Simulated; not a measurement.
Counterpoise correction, worked out

The pair of SiH₄ (SMILES [SiH4], atoms 1–5) and CH₂O₂ (SMILES OC=O, atoms 6–10), both closed shells, in one local arrangement (a lower one may exist), relaxed at PBE0-D4/def2-TZVP:

Si1  (0.103, -0.069, -1.842)
H2  (0.867, -1.281, -1.472)
H3  (0.903, 1.163, -1.657)
H4  (-1.133, 0.012, -1.009)
H5  (-0.342, -0.171, -3.257)
O6  (-1.046, 0.002, 1.880)
C7  (0.267, 0.096, 2.076)
O8  (1.093, 0.141, 1.211)
H9  (-1.198, -0.020, 0.919)
H10  (0.487, 0.127, 3.152)
(Å)

Basis: def2-TZVPPD; cores frozen in the correlated methods.

CCSD(T) total energies in eV:

| system | geometry | basis functions | energy |
| --- | --- | --- | --- |
| pair | pair | all | -13087.40548 |
| SiH₄ | as in the pair | all (partner as ghosts) | -7930.38753 |
| CH₂O₂ | as in the pair | all (partner as ghosts) | -5156.92000 |
| SiH₄ | as in the pair | its own | -7930.37795 |
| CH₂O₂ | as in the pair | its own | -5156.90919 |
| SiH₄ | free (PBE0-D4 minimum) | its own | -7930.38539 |
| CH₂O₂ | free (PBE0-D4 minimum) | its own | -5156.91094 |

Q: Work out the interaction energy with and without the counterpoise correction, the superposition error, and the binding energy from the relaxed fragments.

A: Without correction: -13087.40548 − (-7930.37795) − (-5156.90919) = -0.11834 eV.
With correction (each fragment in the whole basis): -13087.40548 − (-7930.38753) − (-5156.92000) = -0.09795 eV = -2.26 kcal/mol.
The superposition error is the difference, 0.02039 eV, 17 % of the uncorrected value: each fragment borrows its partner's functions.
Deformation from the free shapes: 0.00744 eV for SiH₄ and 0.00175 eV for CH₂O₂.
Binding energy from relaxed fragments: -0.09795 + 0.00744 + 0.00175 = -0.08876 eV = -2.05 kcal/mol (electronic, without zero-point energy; negative means bound). For comparison, the corrected interaction energy by CCSD(T) at an estimated basis limit (MP2 extrapolated from triple and quadruple zeta, plus CCSD(T) − MP2 in triple zeta) is -0.113 eV; triple zeta with the correction binds less.

T1 diagnostic: at most 0.017.

For scale, one of the runs: CCSD(T)/def2-TZVPPD, 267 basis functions, launched by `dft run in.yaml --threads 4 --pin off --events-out ev --progress --plain --max-ram 9574MiB`. The run took 2.7 min on 4 CPU threads of an AMD EPYC 7R43 (shared host), with 6.7 GiB of host memory at its peak.
